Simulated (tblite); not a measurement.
C₈H₈SSi.
Z-matrix (Å and degrees, GFN2-xTB geometry), rows numbered from 1:
```
S 
C   1  1.7728
C   2  1.3910  1  120.81
C   3  1.3817  2  120.22  1   179.86
C   4  1.3893  3  120.47  2     0.09
C   5  1.3790  4  119.97  3    -0.03
C   2  1.3918  1  119.61  3   179.93
C   7  1.4538  2  125.29  1     0.14
C   8  1.3382  7  116.67  2   179.83
Si  9  1.8824  8  110.65  7     0.03
H   1  1.3324  2   95.71  3    -0.02
H   3  1.0816  2  119.95  1    -0.07
H   4  1.0802  3  119.31  2  -179.86
H   5  1.0802  4  119.90  3   179.93
H   8  1.0816  7  119.02  2    -0.08
H   9  1.0773  8  121.72  7  -179.81
H  10  1.4640  6  112.71  5    64.02
H  10  1.4641  6  112.70  5   -64.08
```

Calculated harmonic vibrations of the isolated species, GFN2-xTB (tblite), most abundant isotopes, no scaling. This tight-binding method is rough: wavenumbers can miss measured ones by several per cent, in bad cases by 10 to 20. Modes of hydrogen on silicon and sulfur can be 10 to 20 % off. One conformer, not necessarily the lowest.

Harmonic wavenumbers (cm⁻¹): 92.7, 155.8, 183.6, 193.3, 225.2, 307.3, 353.9, 375.3, 430.1, 442.5, 464.4, 526.7, 527.1, 537.8, 603.0, 651.0, 659.1, 755.4, 758.6, 773.9, 796.1, 801.5, 832.0, 871.3, 885.9, 911.1, 916.6, 1069.1, 1112.5, 1121.5, 1177.4, 1212.5, 1232.8, 1299.3, 1337.8, 1412.1, 1427.3, 1552.4, 1572.1, 1592.2, 2248.3, 2253.5, 2422.3, 3058.1, 3060.4, 3073.0, 3085.3, 3098.7.

A = 1648, B = 849.1, C = 564.1 MHz; mass 164.012 u (most abundant isotopes); point group Cs, symmetry number 1.

Problem. What is the zero-point energy?

Solution. Half the sum of the wavenumbers: 27225 cm⁻¹ = 77.84 kcal/mol.

Problem. What is S at 273.15 K and 1 bar for an ideal gas of classical rigid rotors and harmonic oscillators?

Solution. Translation 40.78, rotation 30.13, vibration 21.12: S = 92.0 cal/(mol K).

Problem. And Cp and H(273.15 K) − H(0)?

Solution. Cp = 37.77 cal/(mol K), of which vibrations give 29.82 (their classical limit is 48 R = 95.4); H(273.15 K) − H(0) = 5.71 kcal/mol without the zero-point energy, 3.54 from vibrations.

Problem. How do the functions run with temperature in this model?

Solution. 
| T (K) | S (cal/(mol K)) | Cp (cal/(mol K)) | H − H(0) (kcal/mol) | G − H(0) (kcal/mol) | ln q(vib) |
| --- | --- | --- | --- | --- | --- |
| 150 | 74.6 | 22.0 | 2.02 | -9.16 | 1.45 |
| 250 | 88.8 | 34.9 | 4.87 | -17.34 | 3.57 |
| 298.15 | 95.5 | 40.8 | 6.69 | -21.77 | 4.71 |
| 400 | 109.0 | 51.5 | 11.41 | -32.19 | 7.29 |
| 600 | 133.0 | 66.5 | 23.33 | -56.45 | 12.51 |
| 900 | 162.7 | 79.6 | 45.44 | -100.96 | 20.00 |

q(vib) and H(0) count from the zero-point level.

Problem. Which modes carry the vibrational entropy at 273.15 K?

Solution. 92.7 cm⁻¹: 3.43; 155.8 cm⁻¹: 2.43; 183.6 cm⁻¹: 2.13; 193.3 cm⁻¹: 2.04; 225.2 cm⁻¹: 1.76; 307.3 cm⁻¹: 1.23 cal/(mol K); the other 42 give 8.09 together.

Problem. Blend soft modes into free rotors: weight 1/[1 + (100 cm⁻¹/ν̃)⁴] for the oscillator and the rest for a rotor with moment μB/(μ + B), μ = h/(8π²ν), B = 10⁻⁴⁴ kg m². What vibrational entropy results?

Solution. 20.80 cal/(mol K) in place of 21.12, which changes −T·S at 273.15 K by +0.09 kcal/mol.

Hindered rotation and anharmonicity are outside this model. Other conformers, if any are populated, would add a mixing term that is left out.

The GFN2-xTB harmonic vibrations run behind this (18 atoms in its input) needed 4 s on one thread of Intel Xeon at 2.5 GHz, with a peak memory of 0.18 GiB. The host was shared with other jobs.
